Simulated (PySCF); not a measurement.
Bonds: Cu1-C2, Cu1-C17, C2-N3, C2-N7, N3-C4, N3-C5, C5-C6, C6-N7, N7-C8, C17-F18, C17-F19, C17-F20. C4 carries H9, H10, H11; C5 carries H12; C6 carries H13; C8 carries H14, H15, H16.

Theoretical values (PySCF 2.14): coordinates at the PBE0-D3(BJ)/def2-SVP level, shieldings: GIAO B3LYP/pcSseg-1 (pcSseg-2 on Cu). Single conformer, no relativistic terms, no solvent model, rapidly exchanging positions averaged.

Chemical shifts δ = σref − σ; ¹³C (179.24 ppm), ¹H (31.38 ppm) vs TMS; ¹⁵N (263.54 ppm) vs NH3; ¹⁹F (171.94 ppm) vs CFCl3, all at this level.

```tsv
atoms	nucleus	count	δ (ppm)
F18/F19/F20	¹⁹F	3	-51.3
H9/H10/H11/H14/H15/H16	¹H	6	3.86
H12/H13	¹H	2	6.79
C4/C8	¹³C	2	?
C17	¹³C	1	154.4
N3/N7	¹⁵N	2	?
C2	¹³C	1	191.5
C5/C6	¹³C	2	126.4
```

Problem. Complete the table.

Solution. 
- C4/C8: 38.9 ppm, carbon bonded to N, 3 H
- N3/N7: 213.3 ppm, nitrogen bonded to 3 C

Shifts are as computed, not scaled to solution data. Of 1211 compounds with measured shifts, 218 miss one by over three times the rms of a fit or turn the order of signals round; such compounds aren't used in these exercises. Unscaled 19F shifts against computed CFCl3 carry errors that often reach 10 to 50 ppm. Experimental scales use liquid or dissolved standards, which lie at an offset from isolated NH3 (liquid NH3: subtract about 20 ppm). Unscaled 15N shifts of sp2 nitrogen come out 20 to 40 ppm too high even then.

Time and hardware: the B3LYP/pcSseg-1 Cu:pcSseg-2 NMR shielding run behind this (20 atoms in its input) took 98 s on one thread of Arm Neoverse V1, with a peak memory of 1.6 GiB. The host was shared, so the time is rough.
